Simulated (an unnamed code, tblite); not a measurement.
Removing and adding an electron: Ti(C5H4CF3)Cl3 (C6H4Cl3F3Ti). Total charge 0; singlet. Geometry: PBE-D4/def2-SVP. The unnamed code, gas phase; energy differences of separate SCF runs; the oxidised species was run as a doublet alone; the reduced species was run as a doublet alone.

Cartesian coordinates in Å:
```
Ti -1.2034 -0.2462 0.9055
C 0.5401 0.4398 -0.5428
C 0.5983 1.8239 -1.1261
F 0.3377 2.7664 -0.1935
F 1.8372 2.0766 -1.6168
F -0.2792 1.9708 -2.1388
C 1.1504 0.0322 0.6810
C 0.8921 -1.3554 0.8444
C 0.1452 -1.8083 -0.2884
C -0.0667 -0.7025 -1.1508
H 1.6751 0.6878 1.3843
H 1.1689 -1.9627 1.7149
H -0.2438 -2.8222 -0.4358
H -0.6393 -0.6951 -2.0848
Cl -2.7468 0.7150 -0.3462
Cl -0.9691 1.1092 2.6333
Cl -2.1965 -2.0292 1.7606
```

The xTB rows come from tblite. Single mean-field runs in def2-TZVP are fitted with def2-universal-jkfit.

(1) Estimate orbital energies and vertical ionisation energies and electron affinities at: GFN1-xTB; GFN2-xTB; HF/def2-TZVP; PBE-D4/def2-TZVP; PBE0-D4/def2-TZVP.

## Answers

(1) 
```tsv
level	−HOMO (eV)	vertical IE (eV)	−LUMO (eV)	vertical EA (eV)	HOMO–LUMO gap (eV)	IE − EA (eV)	remarks
GFN1-xTB	12.78	15.04	10.85	8.40	1.93	6.65	–
GFN2-xTB	11.78	14.04	9.61	7.10	2.17	6.94	–
HF/def2-TZVP	10.54	9.26	-0.77	2.90	11.32	6.37	spin-contaminated (⟨S²⟩ 0.85) (+1 doublet)
PBE-D4/def2-TZVP	7.01	–	4.06	1.56	2.94	–	HOMO above zero (-1 doublet)
PBE0-D4/def2-TZVP	8.16	9.80	3.23	2.09	4.93	7.71	–
```

Run but left out: PBE-D4/def2-TZVP (charge +1 doublet: an occupied level 0.05 eV above an empty one).   A HOMO above zero means that the electron is unbound at that level or that self-interaction error raises the level; the energy of removing that electron tells which. Raw xTB energy differences between charge states are shifted by several eV; the methods need an empirical correction for them. Sets without diffuse functions give affinities that are too small.

Cost (inputs of 17 atoms), wall time on AMD EPYC 7R13 plus one NVIDIA H100 GPU: PBE-D4/def2-TZVP single point in the unnamed code (2 runs), 2.5 to 5.5 s each on one NVIDIA H100 GPU, with 2 threads; PBE0-D4/def2-TZVP single point in the unnamed code (3 runs), 3.1 to 13 s each on one NVIDIA H100 GPU, with 2 threads. The hosts and some GPUs were shared with other jobs. The unnamed code was a development build.
